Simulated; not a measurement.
A set of 12 reactions (ligand exchange), with CCSD(T)/CBS values in kJ/mol:

| reaction | ΔE |
| --- | --- |
| `O[SiH2][GeH2][SH]` + `[NH2][GaH][OH]` → `[NH2][GaH][O][SiH2]O` + `[SH][GeH3]` | -125.9 |
| `[CH3][GeH]([SH])[Cl]` + HCl → `[SH][GeH]([Cl])[Cl]` + CH₄ | -72.5 |
| `[NH2][Hf]([OH])([OH])[OH]` + `N=C=O` → `O=C=[N][Hf]([OH])([OH])[OH]` + NH₃ | -87.1 |
| `C=N[SiH2]NC` + NH₃ → `C=N[SiH2]N` + CH₃NH₂ | 4.1 |
| `COB(F)[CH2][AlH2]` + HCl → `COB(F)Cl` + `[CH3][AlH2]` | -53.4 |
| `B[SiH]1OP1` + `C=CCN` → `BNCC=C` + `O1[SiH2]P1` | -166.5 |
| `C[SiH](F)S[SiH](O)O` + `C[SiH2]N` → `C[SiH2]N[SiH](O)O` + `C[SiH](F)S` | -3.3 |
| `C[O][Mo](=[O])(=[O])[F]` + HCl → `[O]=[Mo](=[O])([F])[Cl]` + CH₃OH | -14.7 |
| `C[SiH2][SiH2][SeH]` + `BS` → `BS[SiH2][SiH2]C` + H₂Se | 13.2 |
| `S[SiH2]Cl` + `O[SiH3]` → `[SiH3]O[SiH2]S` + HCl | -20.7 |
| `Cl[SiH2]BBr` + `NC[SiH3]` → `[SiH3]CN[SiH2]Cl` + `BBr` | -83.2 |
| `FCCC[SiH3]` + H₂S → `[SiH3]S` + `CCCF` | -63.1 |

Program: an electronic-structure code. Geometries: PBE0-D4/def2-TZVP. ΔE: electronic, gas phase. CCSD(T)/CBS adds triple-zeta CCSD(T) − MP2 to the extrapolated MP2 energy (def2 sets, frozen cores). This one scheme is used for every species. DFT in def2-TZVPP. B3LYP here is the variant with VWN-RPA as its local correlation; programs differ in this. def2 core potentials past Kr. For Br, Ga, Ge, Hf, Mo, Se outer-core shells are correlated without core-valence functions, which leaves a few kJ/mol of doubt a bond. Scalar relativity is left out up to krypton. Each species was taken in one conformer, which may not be the lowest.

(1) Give the mean, mean absolute and largest difference (level minus CCSD(T)/CBS, kJ/mol) for: PBE-D4, B3LYP-D4, ωB97X-V, ωB97M-V, r2SCAN, PBE0, HF/def2-TZVPP, CCSD/def2-TZVPP, HF/def2-QZVPP, MP2/def2-QZVPP, SCS-MP2/def2-QZVPP, HF/CBS(def2), MP2/CBS(def2), CCSD/CBS(def2). (An estimate is asked.)

The largest T1 diagnostic in the set is 0.024, for `[O]=[Mo](=[O])([F])[Cl]` (customary mark 0.02).

CCSD(T)/CBS is a level of theory with its own doubt, and the functionals carry their triple-zeta basis error, so these figures describe this set and don't rank the functionals.

## Answers

(1) Computed: 
```tsv
level	mean	mean absolute	largest
PBE-D4	6.0	7.7	19.8
B3LYP-D4	-0.7	2.7	-9.0
ωB97X-V	-0.3	2.3	6.6
ωB97M-V	-1.0	2.8	-6.0
r2SCAN	0.8	4.5	-9.0
PBE0	2.6	6.1	12.6
HF/def2-TZVPP	-9.7	10.9	-22.9
CCSD/def2-TZVPP	-1.6	3.0	-7.0
HF/def2-QZVPP	-10.3	11.2	-24.7
MP2/def2-QZVPP	-3.4	4.3	-12.9
SCS-MP2/def2-QZVPP	-4.5	4.5	-9.5
HF/CBS(def2)	-10.4	11.3	-24.9
MP2/CBS(def2)	-2.9	4.5	-14.2
CCSD/CBS(def2)	-1.0	1.2	-3.4
```

Wall-clock times of runs on species here (2 to 15 atoms): PBE-D4/def2-TZVPP single point (44 runs), 0.2 to 14 s each on 2 to 4 threads, plus one NVIDIA H100 GPU for 2 of the runs; B97M-V/def2-TZVPP single point (34 runs), 0.55 to 14 s each on 2 to 4 threads; MP2/def2-QZVPP single point (32 runs), 3.7 to 50 s each on 2 to 4 threads, plus one NVIDIA H100 GPU for 3 of the runs; PBE0-D4/def2-TZVP vibrational analysis (34 runs), 1.5 s to 4.1 min each on 2 to 4 threads, plus one NVIDIA H100 GPU for 2 of the runs. They ran on various AMD EPYC, Arm Neoverse and Intel Xeon processors (where recorded). Some hosts and some GPUs were shared with other jobs. The program was a development build.
